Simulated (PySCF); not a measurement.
Delta-SCF ions had no search for a lower state. Excitations are Tamm–Dancoff values on a coarser integration grid. The basis has no diffuse functions, so Rydberg states are missing or too high.

Cartesian coordinates (Å):
SMILES: C(N=C)C
```xyz
11

C      1.8993    -0.0362    -0.3391
N      0.7640     0.3739    -0.6896
C     -0.2645     0.4686     0.3193
C     -1.4618    -0.3832    -0.0608
H      2.6917    -0.1220    -1.0822
H      2.1447    -0.3175     0.6954
H      0.1105     0.1839     1.3157
H     -0.5726     1.5184     0.3707
H     -2.2689    -0.2552     0.6637
H     -1.1915    -1.4411    -0.0895
H     -1.8317    -0.1019    -1.0483
```
Charge 0, spin multiplicity 1.

**Question.** What brightest of the four lowest singlets (TDA), vertical ionisation energy (Delta-SCF) and HOMO–LUMO gap does PBE0-D4/def2-TZVP in PySCF give?

**Answer.** 
The brightest of the four lowest singlets (TDA) is 8.11 eV, the vertical ionisation energy (Delta-SCF) is 9.59 eV and the HOMO–LUMO gap is 7.04 eV.
